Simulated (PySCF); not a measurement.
1,4-dioxane (C4H8O2), SMILES C1COCCO1, here in the twist-boat conformer, not the lower-energy chair that the real molecule adopts. The structure is a stationary point at ωB97X-D3(BJ)/def2-SVP. Other conformers were not sampled.

Give the equilibrium geometry at ωB97X-D3(BJ)/def2-SVP (PySCF confirms it by a frequency run) as a Z-matrix, and its point group. (An estimate is asked for; the answer gives what the named calculation found.)

Several could match; the one computed here: point group D2.
```
C
H 1 1.1021
H 1 1.1079 2 107.54
O 1 1.4155 2 107.73 3 -119.02
C 4 1.4155 1 114.00 2 -149.29
H 5 1.1021 4 107.73 1 -149.29
H 5 1.1079 6 107.54 4 119.02
C 1 1.5204 2 110.10 3 118.98
H 8 1.1021 1 110.10 2 -59.91
H 8 1.1079 9 107.54 1 -118.98
O 8 1.4155 9 107.73 10 -119.02
C 11 1.4155 8 114.00 9 -149.29
H 12 1.1021 11 107.73 8 -149.29
H 12 1.1079 13 107.54 11 119.02
```
